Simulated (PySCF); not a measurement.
C₂H₅Si (SMILES [CH2][Si]C), doublet, geometry from GFN2-xTB; PySCF with TPSS/6-31G.

A correct input:

PySCF was given this input:
```python
from pyscf import gto, scf, dft

mol = gto.M(
    atom='''
C     1.61953144    0.05803377   -0.23682467
Si    0.02757061   -0.31501688    0.47248309
C    -1.50296767    0.33793466   -0.46954040
H     2.49596000   -0.47529916    0.10355807
H     1.84054048    1.09295016   -0.47418082
H    -1.25694284    1.27314064   -0.96834207
H    -1.81688614   -0.37491229   -1.22837557
H    -2.34804259    0.51854633    0.19076750
''',
    basis='6-31g',
    spin=1,
    verbose=4,
)

mf = dft.UKS(mol)
mf.xc = 'tpss'
mf.kernel()
mf.analyze()
```

It converges to -368.60022 Eh.

Edit:
```diff
 mf.xc = 'tpss'
+mf.grids.level = 0
 mf.kernel()
```

### Question
What does the program do after this edit?

### Answer
grids.level = 0 is too coarse. The run ends without an error, but with the wrong result: -368.64473 Eh against -368.60022 Eh for the correct input (-27.93 kcal/mol). Signs: electrons on the grid 31.015 in place of 31.000.

Edit:
```diff
 mf.xc = 'tpss'
+mf.max_cycle = 4
 mf.kernel()
```

### Question
What does the program do after this edit?

### Answer
max_cycle is too small for the SCF. The run doesn't converge: `SCF not converged.`.

Edit:
```diff
 mf = dft.UKS(mol)
-mf.xc = 'tpss'
+mf.xc = 'tpsss'
 mf.kernel()
```

### Question
What happens when this is run?

### Answer
The functional is misspelt as tpsss. The program stops before any SCF cycle: `KeyError: "LibXCFunctional: name 'TPSSS' not found."`.

Edit:
```diff
 mf.xc = 'tpss'
-mf.kernel()
-mf.analyze()
+mf.kernel
+print('E =', mf.e_tot)
```

### Question
What does the program do after this edit?

### Answer
mf.kernel was named but not called. No SCF is run; the script ends without an error and prints an energy of 0.
